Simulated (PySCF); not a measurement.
From one molecule to another.

First species: BMe2(OAc), C₄H₉BO₂.
SMILES: `CC1OB(C)(C)<-O=1`

Second species: C3H10N2Si2.
SMILES: `C=C(C)[SiH]1N[SiH2]N1`

Levels: CAM-B3LYP/def2-SVPD for HOMO energy, LUMO energy, HOMO–LUMO gap and static isotropic polarisability; TDDFT CAM-B3LYP/def2-SVPD for lowest singlet excitation; TDA CAM-B3LYP/def2-SVPD for lowest triplet excitation (Tamm–Dancoff). Geometries: PBE0-D3(BJ)/def2-SVP. Each structure is a single optimised conformer of the isolated species, non-relativistic unless stated. Electronic properties by PySCF.

The conformers computed, where there is a choice (atom-mapped SMILES and torsion angles):
- `[CH2:1]=[C:2]([CH3:3])[SiH:4]1[NH:5][SiH2:6][NH:7]1`: C1–C2–Si4–N5 -131°

Values for the first species:

```
HOMO energy                              : -9.89 eV
LUMO energy                              : 0.52 eV
HOMO–LUMO gap                            : 10.41 eV
Lowest singlet excitation                : 7.04 eV
Lowest triplet excitation (Tamm–Dancoff) : 5.93 eV
Static isotropic polarisability          : 68.0 au
```

(1) Estimate the same properties for the second species, and the change in each.

Answers

(1) 
```csv
property,first,second,second less first
HOMO energy,-9.89 eV,-8.56 eV,+1.33 eV
LUMO energy,0.52 eV,0.48 eV,-0.04 eV
HOMO–LUMO gap,10.41 eV,9.04 eV,-1.37 eV
lowest singlet excitation,7.04 eV,5.75 eV,-1.29 eV
lowest triplet excitation (Tamm–Dancoff),5.93 eV,4.15 eV,-1.78 eV
static isotropic polarisability,68.0 au,99.3 au,+31.3 au
```

On the first: The vertical singlet–triplet gap S1 − T1 is 1.11 eV (TDDFT singlet less Tamm–Dancoff triplet). The 10 singlets span 7.04 to 9.30 eV, and their oscillator strengths add up to 0.42.

On the second: S1 lies 3.29 eV below the HOMO–LUMO gap. The polarisability is 14.71 Å³ as a volume (1 au = 0.148185 Å³), or 1.42 au for each of the 70 electrons.

Time and hardware: of two timed runs behind this (TDDFT CAM-B3LYP/def2-SVPD; inputs of 16 to 17 atoms), the shorter took 62 s of wall time and the longer 5.1 min, on one thread of Arm Neoverse V1. The hosts were shared with other jobs, which can slow a run.
